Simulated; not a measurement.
`C=C[SiH2]I` + HCl → `C=C[SiH2]Cl` + HI at 298.15 K and 1 bar (ligand exchange at the Si–I bond).

Program: an electronic-structure code. Geometries: PBE0-D4/def2-TZVP. ΔE: electronic, gas phase. CCSD(T)/CBS adds triple-zeta CCSD(T) − MP2 to the extrapolated MP2 energy (def2 sets, frozen cores). This one scheme is used for every species. def2 core potentials past Kr. For I outer-core shells are correlated without core-valence functions, which leaves a few kJ/mol of doubt a bond. One conformer a species, not always the lowest.

```csv
species,CCSD(T)/CBS energy (Eh),H − E (kJ/mol),S (J/(mol·K))
`C=C[SiH2]I`,-665.64962,176.8,340.0
HCl,-460.38127,26.6,186.8
`C=C[SiH2]Cl`,-827.99751,178.3,319.8
HI,-298.03592,22.7,206.5
```

H − E and S are ideal-gas, rigid-rotor, harmonic terms from PBE0-D4/def2-TZVP, for one conformer and one mirror image of each species. 1 Eh = 2625.50 kJ/mol, R = 8.31446 J/(mol·K).

**Question.** By hand: ΔE, ΔH, ΔS and ΔG.

**Answer.** ΔE = (-827.99751) + (-298.03592) − (-665.64962) − (-460.38127) = -0.00254 Eh = -6.7 kJ/mol. Δ(H − E) = 178.3 + 22.7 − 176.8 − 26.6 = -2.4, so ΔH = -9.1 kJ/mol. ΔS = 319.8 + 206.5 − 340.0 − 186.8 = -0.5 J/(mol·K). ΔG = -9.1 − 298.15 × (-0.5)/1000 = -9.0 kJ/mol.

**Question.** By hand: the equilibrium constant, and the temperature at which ΔG would vanish if ΔH and ΔS stayed fixed.

**Answer.** log₁₀ K = −ΔG/(RT ln 10) = 1.6. ΔG = 0 at ΔH/ΔS = 18200 K, far beyond where these terms or the molecules hold.

The number of gas molecules stays the same, so ΔS is small and ΔH decides. A doubt of 5 kJ/mol in ΔE shifts log₁₀ K by 0.9 here. Other conformers and mirror images would add mixing entropy, several J/(mol·K) or more a flexible species. These are equilibria of isolated gas molecules and say nothing of rates. Largest T1 diagnostic: 0.010 (customary marks: 0.02 for closed shells, 0.045 for open ones).

Wall-clock times of runs on species here (2 to 9 atoms): PBE0-D4/def2-TZVP relaxation (4 runs), 0.65 to 43 s each; PBE0-D4/def2-TZVP vibrational analysis (4 runs), 1.5 s to 2.8 min each. They ran on 2 to 4 threads of Arm Neoverse V1 (where recorded). Some hosts were shared, so the times are rough. The program was a development build.
